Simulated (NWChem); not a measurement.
```tsv
	SMILES	formula	geometry optimised at
A	[NH2][Ti](=[O])[F]	TiNH2OF	PBE-D3(BJ)/def2-SVP
B	N1=CC=CB1F	C3H3BFN	B3LYP/6-31G* (spherical d)
C	[AlH2][PH2]	AlPH4	PBE0/def2-SVP
D	CB1CB(F)O1	C2H5B2FO	PBE0/def2-SVP
```

Problem. Rank by dipole moment, lowest first, as NWChem gives it at LC-BLYP (range parameter 0.33 per bohr)/def2-SVP. Flexible species stand in one conformer each, which need not be the lowest.

Solution. C (0.92 D), D (2.04 D), B (2.96 D), A (3.50 D)
